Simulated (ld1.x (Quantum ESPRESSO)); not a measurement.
## Scattering properties, TM semilocal potential for radium

radium, norm-conserving Troullier–Martins (semilocal form), made with ld1.x (Quantum ESPRESSO) 7.5 (LDA (PZ), scalar-relativistic). Core [Rn], reference 6d0 7s1.5 7p0.5. Waves: 7s (bound): rc 3.30 bohr; 6d (bound, empty): rc 3.70 bohr; 7p (bound): rc 3.75 bohr. Local part: the p channel. Core correction: Bessel-smoothed model core inside 2.30 bohr.

The phase is arctan(r·u′/u) with u = r·R(r), unwrapped; energies in Ry, scanned from -2 to 5 Ry. A pole is an energy at which the radial function vanishes at the test radius. The pseudo phase is shifted by a multiple of π to meet the all-electron one at the reference energy, and phase errors are pseudo minus all-electron; the curves can meet again beyond the range given. Levels narrower than the energy grid can be missing from the lists of poles.

```json
{"channel": "s", "radius (bohr)": "4.07", "reference energy (Ry)": "-0.28", "poles, all-electron": "0.80, 4.93", "poles, pseudo": "0.56, 1.92", "unbroken range about the reference energy with phases within 0.05 rad": "below 0.5", "phase error 1 Ry above the reference energy (rad)": "-0.095"}
{"channel": "p", "radius (bohr)": "4.07", "reference energy (Ry)": "-0.10", "poles, all-electron": "-1.22, 1.77", "poles, pseudo": "0.19, 2.80", "unbroken range about the reference energy with phases within 0.05 rad": "-0.7 to 0.0", "phase error 1 Ry above the reference energy (rad)": "-2.450"}
{"channel": "d", "radius (bohr)": "4.07", "reference energy (Ry)": "-0.14", "poles, all-electron": "0.33, 3.39", "poles, pseudo": "0.32, 3.15", "unbroken range about the reference energy with phases within 0.05 rad": "below 1.2", "phase error 1 Ry above the reference energy (rad)": "-0.010"}
```

Phases in the p channel:

```
E (Ry)  all-electron   pseudo
 -2.00         1.360   -1.756
 -1.52         1.242   -1.783
 -1.04        -1.729   -1.826
 -0.56        -1.867   -1.903
 -0.08        -2.127   -2.128
  0.40        -3.574   -5.365
  0.88        -4.464   -6.875
  1.36        -4.640   -7.535
  1.84        -4.723   -7.711
  2.32        -4.787   -7.795
  2.80        -4.866   -7.854
  3.28        -5.037   -7.912
  3.76        -6.146   -8.019
  4.24        -7.520   -9.028
  4.72        -7.709  -10.806
```

Cost: the run behind this needed 1.8 s of wall time on one thread (processor not recorded).
